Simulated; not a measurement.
The numbers below are computed, except where a source is named.
Q: Species: Np56+. Configuration: [Kr] 4d1 (the NIST ground configuration). Code: a radial shooting solver on a logarithmic mesh with Libxc functionals. Model: non-relativistic Kohn-Sham, LB94 model potential, spin-polarised, spherical densities, point nucleus; open shells are filled with parallel spins first (spin-orbit coupling, left out, can overturn this in heavy ions); relativity is left out, which matters for an element this heavy. Some entries of the table are withheld. Estimate them.

| orbital | occ. | eigenvalue (hartree) | r(max) (bohr) |
|---|---|---|---|
| 1s down | 1 | -3898.440 | 0.01080 |
| 1s up | 1 | -3898.436 | 0.01080 |
| 2s up | 1 | -772.1457 | 0.05833 |
| 2s down | 1 | -772.1151 | 0.05833 |
| 2p up | 3 | -751.5548 | 0.04513 |
| 2p down | 3 | -751.5390 | 0.04513 |
| 3s down | 1 | -275.4299 | 0.1563 |
| 3s up | 1 | -275.4181 | 0.1563 |
| 3p up | 3 | -265.6169 | 0.1463 |
| 3p down | 3 | -265.6163 | 0.1463 |
| 3d up | 5 | -247.6449 | 0.1136 |
| 3d down | 5 | -247.6141 | 0.1137 |
| 4s up | 1 | -135.6344 | 0.3203 |
| 4s down | 1 | -135.5212 | 0.3202 |
| 4p up | 3 | (1) | 0.3143 |
| 4p down | 3 | (2) | 0.3142 |
| 4d up | 1 | -123.3003 | 0.2958 |
| 4d down | 0 | -123.2086 | 0.2956 |
| 5s up | 0 | -81.25608 | 0.5541 |
| 5s down | 0 | -81.20326 | 0.5542 |
| 5p up | 0 | (3) | 0.5531 |
| 5p down | 0 | (4) | 0.5532 |

A: 
(1) 4p up eigenvalue (hartree): -131.1608
(2) 4p down eigenvalue (hartree): -131.0514
(3) 5p up eigenvalue (hartree): -79.02655
(4) 5p down eigenvalue (hartree): -78.97562

Cost: the calculation behind this took 0.3 s of wall time on one thread (processor not recorded).
